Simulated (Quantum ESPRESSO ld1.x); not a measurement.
Species: Es3+. Configuration: [Rn] 5f10 (the NIST ground configuration).

Calculated with ld1.x of Quantum ESPRESSO 7.5: scalar-relativistic Kohn-Sham, LDA (Slater exchange, Perdew-Zunger correlation), spin-polarised, spherical densities, point nucleus, Latter tail correction; open shells are filled with parallel spins first.

Energy parts (hartree):
| part | energy |
|---|---|
| electron-nucleus | -86925.556 |
| Hartree | 12341.213 |
| exchange-correlation | -523.402 |

Orbitals (lengths in bohr, moments of r in powers of bohr):
| orbital | occ. | eigenvalue (hartree) | <1/r> |
|---|---|---|---|
| 1s up | 1 | -5119.39 | 141.8 |
| 1s down | 1 | -5119.39 | 141.8 |
| 2s up | 1 | -986.077 | 33.42 |
| 2s down | 1 | -986.076 | 33.42 |
| 2p up | 3 | -794.811 | 26.55 |
| 2p down | 3 | -794.809 | 26.55 |
| 3s up | 1 | -255.496 | 12.20 |
| 3s down | 1 | -255.476 | 12.21 |
| 3p up | 3 | -203.370 | 10.30 |
| 3p down | 3 | -203.349 | 10.31 |
| 3d up | 5 | -163.544 | 9.472 |
| 3d down | 5 | -163.526 | 9.473 |
| 4s up | 1 | -68.5949 | 5.347 |
| 4s down | 1 | -68.5801 | 5.346 |
| 4p up | 3 | -51.6426 | 4.591 |
| 4p down | 3 | -51.6289 | 4.590 |
| 4d up | 5 | -36.4881 | 4.142 |
| 4d down | 5 | -36.4729 | 4.143 |
| 4f up | 7 | -21.0545 | 3.805 |
| 4f down | 7 | -21.0335 | 3.805 |
| 5s up | 1 | -16.6194 | 2.472 |
| 5s down | 1 | -16.5580 | 2.475 |
| 5p up | 3 | -11.1904 | 2.098 |
| 5p down | 3 | -11.1152 | 2.102 |
| 5d up | 5 | -6.02091 | 1.762 |
| 5d down | 5 | -5.93609 | 1.764 |
| 5f up | 7 | -1.31955 | 1.218 |
| 5f down | 3 | -1.23995 | 1.206 |
| 6s up | 1 | -3.27522 | 1.058 |
| 6s down | 1 | -3.20374 | 1.052 |
| 6p up | 3 | -1.98285 | 0.8211 |
| 6p down | 3 | -1.93325 | 0.8106 |

The highest occupied level is 5f down at -33.741 eV. The density falls to 0.001 e/bohr^3 at r = 3.40 bohr. Spin moment in Bohr magnetons: 4.

Run time: the run behind this took 1 s (wall time) on one thread (processor not recorded).
